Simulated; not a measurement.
One change: `[CH3][Al]([F])[SiH2]F` becomes `CB(F)[SiH2]F`.

PBE0-D4/def2-TZVP geometries, multiplicity 1. Each molecule was computed in one conformer, which needn't be the lowest.

```json
{"property": "HOMO–LUMO gap (ωB97M-V/def2-TZVPP) / eV", "`[CH3][Al]([F])[SiH2]F`": "9.74"}
{"property": "size of the dipole moment (ωB97M-V/def2-TZVPP) / D", "`[CH3][Al]([F])[SiH2]F`": "1.07"}
{"property": "HOMO–LUMO gap (PBE0/def2-TZVPP) / eV", "`[CH3][Al]([F])[SiH2]F`": "6.06"}
{"property": "LUMO energy (ωB97M-V/def2-TZVPP) / eV", "`[CH3][Al]([F])[SiH2]F`": "0.10"}
{"property": "HOMO energy (ωB97M-V/def2-TZVPP) / eV", "`[CH3][Al]([F])[SiH2]F`": "-9.64"}
{"property": "HOMO energy (PBE0/def2-TZVPP) / eV", "`[CH3][Al]([F])[SiH2]F`": "-7.62"}
```

(1) Give the same properties after the change, and the shifts. (Estimate.)

Results:

(1) Computed: 
```json
{"property": "HOMO–LUMO gap (ωB97M-V/def2-TZVPP) / eV", "`CB(F)[SiH2]F`": "10.84", "shift": "1.10"}
{"property": "size of the dipole moment (ωB97M-V/def2-TZVPP) / D", "`CB(F)[SiH2]F`": "0.99", "shift": "-0.08"}
{"property": "HOMO–LUMO gap (PBE0/def2-TZVPP) / eV", "`CB(F)[SiH2]F`": "6.64", "shift": "0.58"}
{"property": "LUMO energy (ωB97M-V/def2-TZVPP) / eV", "`CB(F)[SiH2]F`": "0.64", "shift": "0.54"}
{"property": "HOMO energy (ωB97M-V/def2-TZVPP) / eV", "`CB(F)[SiH2]F`": "-10.20", "shift": "-0.56"}
{"property": "HOMO energy (PBE0/def2-TZVPP) / eV", "`CB(F)[SiH2]F`": "-8.02", "shift": "-0.40"}
```

With PBE0 the HOMO falls by 0.40 eV and the LUMO rises by 0.17 eV, so the gap widens by about 0.57 eV. PBE moves the HOMO by -0.23 eV and ωB97M-V by -0.56 eV. Dipoles are sizes alone; their direction can turn.

Positive LUMOs are unbound, so they and the gaps depend on the basis.

Wall-clock times of runs on species here (10 atoms): PBE0-D4/def2-TZVPP single point (2 runs), 1.8 to 2 s each; wB97M-V/def2-TZVPP single point (2 runs), 6 to 7.5 s each; PBE0-D4/def2-TZVP relaxation (2 runs), 18 to 74 s each. They ran on 4 threads of Intel Xeon Platinum 8488C. The hosts were shared, so the times are rough. The program was a development build.
